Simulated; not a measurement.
Reaction (ligand exchange at a Ge–C bond): `B[CH](O)[GeH3]` + `OC(O)F` → `OC(F)[O][GeH3]` + `BCO`

Isolated molecules relaxed with PBE0-D4/def2-TZVP; ΔE leaves out vibrations. CCSD(T)/CBS adds triple-zeta CCSD(T) − MP2 to the extrapolated MP2 energy (def2 sets, frozen cores). Functionals use def2-TZVPP. B3LYP here is the variant with VWN-RPA as its local correlation; programs differ in this. For Ge outer-core shells are correlated without core-valence functions, which leaves a few kJ/mol of doubt a bond. Scalar relativity is left out up to krypton. Each species was taken in one conformer, which may not be the lowest. Close contacts that the SMILES don't draw, and that count in the energies: O···B 1.68 Å in `BCO`.

| level | ΔE (kJ/mol) |
| --- | --- |
| B3LYP-D4 | -34.6 |
| HF/CBS(def2) | -53.6 |

**Question.** What does CCSD(T)/CBS give? (Best estimate.)

**Answer.** The program gave: -36.2 kJ/mol. The listed levels differ from it by 1.6, -17.4 kJ/mol.

Largest T1 diagnostic among the species: 0.013.

From PBE to PBE0 (25 % exact exchange), in def2-TZVPP and without D4, ΔE moves by −3.9 kJ/mol. In def2-TZVPP, CCSD(T) changes the Hartree–Fock value by +12.0 kJ/mol (the triples alone add +1.6 kJ/mol) and MP2 changes it by +10.2 kJ/mol.

CCSD(T)/CBS has its own doubt, a few kJ/mol and more with outer-core shells, so smaller differences from it don't rank the levels.

Wall-clock times of runs on species here (7 to 11 atoms): PBE0-D4/def2-TZVPP single point (4 runs), 1.6 to 3.1 s each; PBE0-D4/def2-TZVP vibrational analysis (3 runs), 49 s to 2.5 min each. They ran on 2 to 4 threads of various Arm Neoverse and Intel Xeon processors (where recorded). Some hosts were shared, and the program was a development build.
